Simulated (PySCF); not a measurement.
The PySCF input:
```python
from pyscf import gto, scf
import numpy

mol = gto.Mole()
mol.atom = '''
    C    -0.000000   -0.000000   -0.468661
    C     0.000000    0.000000    0.723271
    H    -0.000000   -0.000000   -1.527659
'''
mol.basis = 'aug-cc-pvdz'
mol.charge = 0
mol.spin = 1
mol.verbose = 4
mol.build()
print('smallest overlap eigenvalue', numpy.linalg.eigvalsh(mol.intor('int1e_ovlp'))[0])

mf = scf.UHF(mol)
mf = mf.density_fit(auxbasis='def2-universal-jkfit')
mf.kernel()
```

Question: What does this run give for the nuclear repulsion energy, HOMO energy, Mulliken (on the basis functions themselves) charges in atom order, <S^2>?

Answer: 
```json
{
 "nuclear_repulsion_energy": "20.3915 Eh",
 "HOMO energy": "-11.64 eV",
 "Mulliken (on the basis functions themselves) charges in atom order": "C1 0.71, C2 -0.60, H3 -0.11",
 "<S^2>": "1.075"
}
```

These values belong to the state on which the SCF converged, which isn't shown to be the lowest. With the diffuse functions of aug-cc-pVDZ, Mulliken charges depend strongly on the basis: the negative hydrogen and the large charges on the carbons don't show the radical's real polarity.
